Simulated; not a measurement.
Two isomers of CH8OSi3: A = `[SiH3][SiH]1OC[SiH2]1`, B = `O=C[SiH2][SiH2][SiH3]`.

Isolated molecules relaxed with PBE0-D4/def2-TZVP; ΔE leaves out vibrations. CCSD(T)/CBS adds triple-zeta CCSD(T) − MP2 to the extrapolated MP2 energy (def2 sets, frozen cores). Functionals use def2-TZVPP. B3LYP here is the variant with VWN-RPA as its local correlation; programs differ in this. Each species was taken in one conformer, which may not be the lowest.

Which is lower in electronic energy at CCSD(T)/CBS, and by how much? (Best estimate.)

The calculation gave: A, by 19.9 kcal/mol.

Give E(B) − E(A) in kcal/mol with B3LYP, CCSD/def2-TZVPP, r2SCAN-D4, MP2/def2-TZVPP, ωB97M-V, HF/def2-TZVPP, B2PLYP. (Best estimate.)

The calculation gave: B3LYP 17.2, CCSD/def2-TZVPP 18.8, r2SCAN-D4 19.7, MP2/def2-TZVPP 21.4, ωB97M-V 20.1, HF/def2-TZVPP 15.8, B2PLYP 18.4. None reverses the order clearly.

Largest T1 diagnostic: 0.016.

In def2-TZVPP, CCSD(T) changes the Hartree–Fock value by +2.7 kcal/mol (the triples alone add −0.3 kcal/mol) and MP2 changes it by +5.5 kcal/mol. From PBE to PBE0 (25 % exact exchange), in def2-TZVPP and without D4, E(B) − E(A) moves by +2.7 kcal/mol.

Wall times of runs on species here (13 atoms): PBE0-D4/def2-TZVPP single point (2 runs), 4.8 to 5.5 s each; CCSD(T)/def2-TZVPP single point (2 runs), 4.7 to 5.5 min each. They ran on 4 threads of Arm Neoverse V1. The hosts were shared with other jobs. The program was a development build.
